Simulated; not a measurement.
Species: Hg. Configuration: [Xe] 4f14 5d10 6s1 6p1 (not the ground configuration).

Calculated with a radial shooting solver on a logarithmic mesh with Libxc functionals: scalar-relativistic Kohn-Sham, BLYP, spin-unpolarised, spherical densities, finite nucleus; Fermi nuclear charge, rms radius 5.4648 fm.

Energy parts (eV):
total: -533854.22
kinetic: 598932.19
electron-nucleus: -1329439.45
Hartree: 206752.69
exchange-correlation: -10099.65

Orbitals (lengths in bohr, moments of r in powers of bohr; r(max) is where P^2 peaks):
orbital,occ.,eigenvalue (eV),r(max),<r^2>,<1/r>
1s,2,-83145.80,0.01023,0.0003809,97.53
2s,2,-14739.18,0.05915,0.005797,22.88
2p,6,-12715.33,0.04906,0.004897,20.28
3s,2,-3499.106,0.1668,0.03735,8.484
3p,6,-2914.077,0.1664,0.03848,7.721
3d,10,-2297.180,0.1355,0.03187,7.260
4s,2,-770.6737,0.3757,0.1799,3.642
4p,6,-578.7853,0.3957,0.2057,3.285
4d,10,-350.7598,0.4027,0.2328,2.947
5s,2,-120.2607,0.8272,0.9111,1.506
4f,14,-97.9606,0.3664,0.2811,2.534
5p,6,-68.6271,0.9276,1.221,1.280
5d,10,-11.8467,1.162,2.627,0.8912
6s,1,-8.3484,2.174,7.901,0.4853
6p,1,-2.0671,3.141,20.60,0.3065

The highest occupied level is 6p at -2.067 eV. Summed over all electrons, <r^2> = 72.44 bohr^2, which gives a Langevin (diamagnetic) susceptibility term of -57.4 x 10^-6 cm^3/mol. The density falls to 0.001 e/bohr^3 at r = 4.61 bohr. The electron density at the nucleus is 2.502e+06 e/bohr^3 (large components only).

Run on one thread of a shared host, so times are rough (Arm Neoverse N1): 0.22 s of CPU time, 0.22 s wall, 15 iterations on 2440 mesh points.
